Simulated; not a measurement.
Input:

Input:
```yaml
crystal:
  periodic: [false, false, false]
  atoms:
    - {symbol: Cs, position_ang: [-0.00000000, -0.00000000, -0.35080573]}
    - {symbol: F, position_ang: [0.00000000, 0.00000000, 2.14381277]}
basis:
  gaussian:
    orbitals: def2-TZVPD
hamiltonian:
  xc: {name: B2PLYP}
total_charge: -1
magnetization: {spin_polarized: true, initial_magnetization: 1}
correlation: {electrons: outside_noble_gas}
```

**Question.** What final total energy does it print?

**Answer.** -119.94160 Eh (B2PLYP/def2-TZVPD). The basis has 72 functions.
